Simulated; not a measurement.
Reactions of F3GeH3Sn (`[F][Sn]([F])([F])[GeH3]`).

Program: an electronic-structure code. Geometries: PBE0-D4/def2-TZVP. ΔE: electronic, gas phase. CBS: MP2 limit from def2 TZ/QZ plus the TZ coupled-cluster correction, frozen cores. This one scheme is used for every species, atoms too. DFT in def2-TZVPP. B3LYP here is the variant with VWN-RPA as its local correlation; programs differ in this. Open shells (•) are unrestricted, without spin–orbit coupling. Spin–orbit coupling would lower the free atoms: a little for F; clearly for Ge; strongly for Sn. Elements past krypton have def2 core potentials. For Ge, I, Sn outer-core shells are correlated without core-valence functions, so the limit isn't a true one: a few kJ/mol of doubt a bond, and 10 to 20 or more in all where bonds break to atoms. Scalar relativity is left out up to krypton. Each species was taken in one conformer, which may not be the lowest.

| reaction | ωB97M-V (kJ/mol) | B2PLYP (kJ/mol) | HF/CBS(def2) (kJ/mol) | B3LYP-D4 (kJ/mol) | CCSD(T)/CBS(def2) (kJ/mol) |
| --- | --- | --- | --- | --- | --- |
| `[F][Sn]([F])([F])[GeH3]` + `C#CC(=C)[SiH3]` → `C#[C][Sn]([F])([F])[F]` + `C=[C]([SiH3])[GeH3]` | 69 | 75 | 59 | 88 | 61 |
| `[F][Sn]([F])([F])[GeH3]` + `N=C(O)F` → `N=[C](O)[GeH3]` + `[F][Sn]([F])([F])[F]` | 31 | 26 | 27 | 36 | 15 |
| `[F][Sn]([F])([F])[GeH3]` + H₂S → `[F][Sn]([F])([F])[SH]` + GeH₄ | 12 | 12 | 3 | 16 | 11 |
| `[F][Sn]([F])([F])[GeH3]` + acetic acid → `CC(=O)[O][GeH3]` + `[F][SnH]([F])[F]` | 34 | 34 | 19 | 40 | 36 |
| `[F][Sn]([F])([F])[GeH3]` + `[SiH3][O][GeH3]` → `[GeH3][O][GeH3]` + `[F][Sn]([F])([F])[SiH3]` | 90 | 89 | 95 | 90 | 89 |
| `[F][Sn]([F])([F])[GeH3]` + dimethylamine → `C[N](C)[Sn]([F])([F])[F]` + GeH₄ | 70 | 70 | 69 | 74 | 62 |
| `[F][Sn]([F])([F])[GeH3]` + CH₃OH → `C[O][Sn]([F])([F])[GeH3]` + H–F | 32 | 32 | 44 | 31 | 22 |
| `[F][Sn]([F])([F])[GeH3]` → 3 F• + Ge• + 3 H• + Sn• | 2398 | 2376 | 1674 | 2385 | 2457 |
| `[F][Sn]([F])([F])[GeH3]` → `[F][SnH]([F])[F]` + `[GeH2]` | 227 | 229 | 201 | 227 | 238 |
| `[F][Sn]([F])([F])[GeH3]` + HI → `[F][Sn]([F])([F])[I]` + GeH₄ | -28 | -28 | -44 | -26 | -34 |

Largest T1 diagnostic: 0.015, for `[F][Sn]([F])([F])[F]`.

Wall times of runs on species here (2 to 13 atoms): PBE0-D4/def2-TZVPP single point (24 runs), 0.15 to 10 s each on 2 to 4 threads, plus one NVIDIA H100 GPU for 2 of the runs; B97M-V/def2-TZVPP single point (21 runs), 0.45 to 12 s each on 2 to 4 threads, plus one NVIDIA H100 GPU for 2 of the runs; PBE0-D4/def2-TZVP relaxation (24 runs), 0.6 to 93 s each on 2 to 4 threads, plus one NVIDIA H100 GPU for 2 of the runs; PBE0-D4/def2-TZVP vibrational analysis (21 runs), 1.2 s to 3.2 min each on 2 to 4 threads, plus one NVIDIA H100 GPU for 2 of the runs. They ran on various AMD EPYC, Arm Neoverse and Intel Xeon processors (where recorded). Some hosts and some GPUs were shared, and the program was a development build.
